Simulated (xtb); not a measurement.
xtb input (GFN1-xTB):

```bash
xtb mol.xyz --gfn 1 --opt tight --chrg 0 --uhf 1
```
mol.xyz:
```
4

C     -1.30140524    -1.18480293     0.04320733
I      0.21068024     0.19180387    -0.00699469
H     -1.68009966    -1.49242257     1.00329335
H     -1.67752164    -1.56436514    -0.89181858
```

End of the output:

```
         :::::::::::::::::::::::::::::::::::::::::::::::::::::
         ::                     SUMMARY                     ::
         :::::::::::::::::::::::::::::::::::::::::::::::::::::
         :: total energy              -7.049370695206 Eh    ::
         :: gradient norm              0.000011877954 Eh/a0 ::
         :: HOMO-LUMO gap              3.107102058444 eV    ::
         ::.................................................::
         :: SCC energy                -7.099324379894 Eh    ::
         :: -> electrostatic           0.000212044914 Eh    ::
         :: repulsion energy           0.050757253807 Eh    ::
         :: dispersion energy         -0.000803569119 Eh    ::
         :: halogen bond corr.         0.000000000000 Eh    ::
         :: add. restraining           0.000000000000 Eh    ::
         :: total charge               0.000000000000 e     ::
         :::::::::::::::::::::::::::::::::::::::::::::::::::::

           -------------------------------------------------
          |                Property Printout                |
           -------------------------------------------------

    * Orbital Energies and Occupations

         #    Occupation            Energy/Eh            Energy/eV
      -------------------------------------------------------------
         1        2.0000           -0.8908966             -24.2425
         2        2.0000           -0.6072007             -16.5228
         3        2.0000           -0.5279107             -14.3652
         4        2.0000           -0.5020410             -13.6612
         5        2.0000           -0.4504080             -12.2562
         6        2.0000           -0.4228017             -11.5050
         7        1.0000           -0.3437613              -9.3542 (HOMO)
         8                         -0.2295774              -6.2471 (LUMO)
         9                         -0.0979068              -2.6642
        10                         -0.0833178              -2.2672
        11                         -0.0810861              -2.2065
        12                         -0.0802205              -2.1829
        13                         -0.0332609              -0.9051
        14                         -0.0308844              -0.8404
        15                          0.3139137               8.5420
        16                          0.3452121               9.3937
        17                          0.3881999              10.5635
      -------------------------------------------------------------
                  HL-Gap            0.1141839 Eh            3.1071 eV
             Fermi-level           -0.3349754 Eh           -9.1151 eV

  Mulliken/CM5 charges         n(s)   n(p)   n(d)
     1C    -0.09135 -0.21679   1.052  3.039  0.000
     2I     0.02885  0.05121   1.989  4.922  0.060
     3H     0.03125  0.08279   0.969  0.000  0.000
     4H     0.03125  0.08279   0.969  0.000  0.000

Wiberg/Mayer (AO) data.
largest (>0.10) Wiberg bond orders for each atom

 ---------------------------------------------------------------------------
     #   Z sym  total        # sym  WBO       # sym  WBO       # sym  WBO
 ---------------------------------------------------------------------------
     1   6 C    3.397 --     2 I    1.405     3 H    0.996     4 H    0.996
     2  53 I    1.423 --     1 C    1.405
     3   1 H    1.010 --     1 C    0.996
     4   1 H    1.010 --     1 C    0.996
 ---------------------------------------------------------------------------

Topologies differ in total number of bonds
Writing topology from bond orders to xtbtopo.mol

 dipole moment from electron density (au)
     X       Y       Z
   0.1100   0.1002  -0.0037  total (Debye):    0.378

           -------------------------------------------------
          |                Geometry Summary                 |
           -------------------------------------------------
Note: The following floating-point exceptions are signalling: IEEE_DENORMAL
normal termination of xtb

      molecular mass/u    :      140.9310893
   center of mass at/Å    :        0.0716090       0.0651930      -0.0023775
  moments of inertia/u·Å² :        0.1717250E+01   0.5781658E+02   0.5953383E+02
rotational constants/cm⁻¹ :        0.9816644E+01   0.2915709E+00   0.2831605E+00

 * 3 selected distances

     #   Z          #   Z                                           value/Å
     1   6 C        2  53 I                                       2.0507174 (max)
     1   6 C        3   1 H                                       1.0746004
     1   6 C        4   1 H                                       1.0746004 (min)

 * 2 distinct bonds (by element types)

   Z      Z             #   av. dist./Å        max./Å        min./Å
   1 H    6 C           2     1.0746004     1.0746004     1.0746004
   6 C   53 I           1     2.0507174     2.0507174     2.0507174

optimized geometry written to: xtbopt.xyz

           -------------------------------------------------
          | TOTAL ENERGY               -7.049370695206 Eh   |
          | GRADIENT NORM               0.000011877954 Eh/α |
          | HOMO-LUMO GAP               3.107102058444 eV   |
           -------------------------------------------------

------------------------------------------------------------------------
------------------------------------------------------------------------
 total:
 SCF:
 ANC optimizer:
```
